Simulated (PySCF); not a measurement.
Compound: C₃H₁₂OSi₂.
SMILES: `O([SiH2]C(C)C)[SiH3]`

Computed with PySCF 2.14.0, density-fitted response routines, TDDFT CAM-B3LYP/def2-SVPD, vertical, gas phase, core orbitals frozen in the response. The structure is a single PBE0-D3(BJ)/def2-SVP conformer in the gas phase; no vibrational or solvent corrections. Torsions of this conformer, `[CH3:1][CH:2]([CH3:3])[SiH2:4][O:5][SiH3:6]`: C1–C2–Si4–O5 57°.

Computed states:

```
state  E (eV)       f
   S1    7.09  0.0008
   S2    7.36  0.0026
   S3    7.58  0.0083
   S4    7.98  0.0028
   S5    8.30   0.088
   S6    8.33   0.012
   S7    8.37   0.055
   S8    8.43   0.134
   S9    8.51   0.031
  S10    8.61   0.068
```

Broadening: Gaussians 0.3 eV wide at half height, area fixed by f = 4.319×10⁻⁹ ∫ε dν̃. The width is an assumption, not a result. The curve ends short of the highest state used, and states not computed would add to its high-energy end.

Problem. Give the broadened spectrum and its maxima.

Solution. 
```
E (eV)  ε (L mol⁻¹ cm⁻¹)
  6.64                 0
  6.70                 1
  6.76                 3
  6.82                 8
  6.88                19
  6.94                38
  7.00                63
  7.06                89
  7.12               117
  7.18               155
  7.24               215
  7.30               302
  7.36               416
  7.42               557
  7.48               704
  7.54               799
  7.60               777
  7.66               632
  7.72               437
  7.78               289
  7.83               242
  7.89               291
  7.95               498
  8.01              1072
```

Maxima: 164 nm (7.56 eV), ε about 810, made up of S3 (92%) (ε in L mol⁻¹ cm⁻¹; maxima over ε = 5, shares over 10%). At its high-energy end, 8.01 eV, the curve is still rising (ε about 1100, from S4 and S5).

Problem. What would ε be at 7.56 eV, the highest of these maxima, with half the width (0.15 eV)?

Solution. About 1440 L mol⁻¹ cm⁻¹ against 807, a factor of about 1.8; a lone state at its own centre would give exactly 2.

Problem. Does any computed singlet lie in the visible range?

Solution. No computed singlet lies in the visible range (380 to 750 nm); the lowest, at 175 nm, stands 3.83 eV above its violet end (3.26 eV).

All these states lie below the vertical ionisation energy of 9.89 eV (ΔSCF).

On one thread, AMD EPYC (x86_64), on a shared host, this took 4.8 min wall and 1.1 GiB of memory at its peak.
